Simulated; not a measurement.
Calculated with an electronic-structure code (gas phase, PBE0-D4/def2-TZVP geometries, no zero-point term in ΔE). CCSD(T)/CBS is the MP2 limit (def2-TZVPP, def2-QZVPP) plus CCSD(T) − MP2 in def2-TZVPP, frozen cores. This one scheme is used for every species. DFT in def2-TZVPP. B3LYP here is the variant with VWN-RPA as its local correlation; programs differ in this. HSE06 is defined as in plane-wave codes. Elements past krypton have def2 core potentials. For Sb outer-core shells are correlated without core-valence functions, which leaves a few kJ/mol of doubt a bond. Each species was taken in one conformer, which may not be the lowest.

Consider the formal exchange of groups at the Sb–Si bond: `[SiH3][SbH2]` + `CB(F)F` → `FB(F)[CH2][SbH2]` + SiH₄.

`[SiH3][SbH2]`:

Z-matrix (Å, degrees):
```
Si
Sb 1 2.574
H 1 1.485 2 112.8
H 1 1.487 2 108.7 3 -121.0
H 1 1.487 2 108.6 3 121.0
H 2 1.708 1 90.9 3 -46.0
H 2 1.709 1 91.0 3 45.5
```

`CB(F)F`:

```xyz
7

C     0.525    0.392    0.246
B    -0.659   -0.471   -0.275
F    -1.912   -0.260    0.089
F    -0.465   -1.466   -1.126
H     0.222    1.107    1.010
H     1.318   -0.246    0.645
H     0.971    0.944   -0.588
```

`FB(F)[CH2][SbH2]`:

```xyz
9

F     0.601    1.048   -1.748
B     0.107   -0.047   -1.186
F     0.563   -1.199   -1.659
C    -0.911    0.016   -0.034
Sb    0.174    0.070    1.868
H    -1.519    0.921   -0.038
H    -1.552   -0.863    0.031
H     1.244   -1.190    1.431
H     1.294    1.247    1.335
```

SiH₄:

```xyz
5

Si    0.000    0.000    0.000
H    -0.989   -0.236    1.082
H    -0.400    1.195   -0.784
H     0.048   -1.185   -0.893
H     1.341    0.225    0.596
```

```csv
level,ΔE (kJ/mol),difference from CCSD(T)/CBS
LDA (SPW92),54.0,9.7
PBE-D4,52.4,8.1
revPBE-D4,48.4,4.1
BLYP-D4,43.3,-1.0
r2SCAN-D4,49.8,5.5
B97M-V,47.1,2.8
PBE0-D4,54.0,9.7
B3LYP-D4,46.1,1.8
r2SCANh-D4,50.9,6.6
r2SCAN0-D4,52.4,8.1
HSE06-D4,54.1,9.8
BHLYP-D4,47.6,3.3
CAM-B3LYP-D4,46.0,1.7
ωB97X-V,46.9,2.6
PBE-QIDH,50.3,6.0
revPBE,55.3,11.0
BLYP,48.2,3.9
r2SCAN,50.4,6.1
PBE0,55.9,11.6
B3LYP,49.5,5.2
r2SCANh,51.6,7.3
r2SCAN0,53.1,8.8
HSE06,55.8,11.5
BHLYP,49.3,5.0
CAM-B3LYP,47.9,3.6
LC-ωPBE,53.4,9.1
RPA@PBE/def2-TZVPP,33.1,-11.2
HF/def2-SVP,54.2,9.9
CCSD/def2-SVP,48.3,4.0
CCSD(T)/def2-SVP,46.6,2.3
HF/def2-TZVPP,48.1,3.8
MP2/def2-TZVPP,39.6,-4.7
SCS-MP2/def2-TZVPP,37.1,-7.2
CCSD/def2-TZVPP,41.9,-2.4
CCSD(T)/def2-TZVPP,40.3,-4.0
HF/def2-QZVPP,47.6,3.3
SCS-MP2/def2-QZVPP,39.4,-4.9
HF/CBS(def2),47.6,3.3
MP2/CBS(def2),43.7,-0.6
CCSD/CBS(def2),45.9,1.6
CCSD(T)/CBS,44.3,0
```

Largest T1 diagnostic among the species: 0.014.

Leaving LDA and LC-ωPBE aside and taking each functional with its dispersion term where it has one, the values spread over 10.8 kJ/mol, from BLYP-D4 to HSE06-D4. In def2-TZVPP, CCSD(T) changes the Hartree–Fock value by −7.8 kJ/mol (the triples alone add −1.6 kJ/mol) and MP2 changes it by −8.5 kJ/mol. The D4 term adds −3.5 kJ/mol with B3LYP and −1.9 kJ/mol with PBE0; it sums over pairs of atoms, weighted by their polarisabilities, and B3LYP, whose exchange is more repulsive, gets the larger term.

CCSD(T)/CBS has its own doubt, a few kJ/mol and more with outer-core shells, so smaller differences from it don't rank the levels.

Wall times of runs on species here (5 to 9 atoms): BLYP-D4/def2-TZVPP single point (4 runs), 0.5 to 1.9 s each on 2 to 4 threads; PBE0-D4/def2-TZVPP single point (4 runs), 0.45 to 2.4 s each on 2 to 4 threads; LC-wPBE/def2-TZVPP single point (3 runs), 1.1 to 2.6 s each on 2 to 4 threads; r2SCANh-D4/def2-TZVPP single point (4 runs), 1.1 to 3.7 s each on 2 to 4 threads; CCSD(T)/def2-QZVPP single point (2 runs), 6.5 to 12 s each on 2 threads, plus one NVIDIA H100 GPU for one of the runs; PBE0-D4/def2-TZVP vibrational analysis (4 runs), 9 s to 2 min each on 2 to 4 threads. The processor was Arm Neoverse V1 (where recorded). Some hosts and some GPUs were shared, and the program was a development build.
